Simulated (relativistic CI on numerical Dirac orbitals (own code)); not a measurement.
Lr IV: sensitivity of the levels to the model

Base calculation: Dirac-Coulomb-Breit CI, KLI orbitals optimised for each configuration, model QED, valence Slater integrals scaled by 0.85, P86 correlation energy added to each configuration.

Configuration list (outside the closed core [Xe] 4f14 5d10 6s2): 5f14 6p6, 5f13 6p6 7s, 5f13 6p6 6d, 5f14 6p5 6d, 5f13 6p6 7p, 5f13 6p6 5g, 5f13 6p6 8s, 5f13 6p6 7d, 5f13 6p6 6f, 5f14 6p5 6f, 5f13 6p6 8p, 5f14 6p5 7s. Double excitations out of closed p, d and f shells are left out; levels of such configurations are missing from the list, as are those of other unlisted configurations, and high levels can miss mixing partners.

The lowest level and the first level of each name with at least 55 % of one term (blank where a level has no safe partner in the second run):

```tsv
Level	Base (cm⁻¹)	Shift (cm⁻¹)
5f14 6p6 1S_0	0.0	0.0
5f13 6p6 6d 3P°_2	90269.4	-323.7
5f13 6p6 7s 3F°_4	98274.4	-247.6
5f13 6p6 6d 3H°_6	100969.5	-324.5
5f13 6p6 6d 3P°_1	103234.9	-323.7
5f13 6p6 6d 3G°_5	107527.1	-324.0
5f13 6p6 6d 3H°_4	115497.4	-324.4
5f13 6p6 6d 3P°_0	116374.5	-322.8
5f13 6p6 7s 3F°_2	120617.6	-227.2
5f13 6p6 6d 3D°_1	122101.8	-324.1
5f13 6p6 6d 3G°_3	122686.6	-303.1
5f13 6p6 6d 1P°_1	125229.8	-315.1
5f13 6p6 7p 3D_3	148763.1	+1225.8
5f13 6p6 7p 3G_5	169090.6	+1224.9
```

For a near-neutral ion this model can misplace configurations by up to about 10,000 cm⁻¹ (more where the count of f electrons changes) and terms by 10 to 25 % of their spread. Rates follow the energies as ν³ (E1, M1) or ν⁵ (E2), so they and the lifetimes can be off by large factors. The fine structure of a lone outer electron comes out too small, for d and f at times inverted, and misplaced configurations move strength between like terms.

(1) One thing was changed in a second run, which moved the levels as shown. Which?
A. Breit term removed
B. non-relativistic limit
C. self-excluded LDA correlation estimate
D. Slater integrals left unscaled
E. configuration mixing switched off
F. QED terms removed

Answers

(1) C. Self-excluded LDA correlation estimate. A correlation estimate moves all levels of a configuration together before mixing; mixed levels move by a weighted share.

LS names give the leading component of a level, which can be under half, so a name can repeat, a term be missing and a line seem to break the LS rules.

Time and hardware: of two timed runs behind this, the shorter took 2.9 s of wall time and the longer 3 s, on one thread of Arm Neoverse N1. The hosts were shared, so the times are rough.
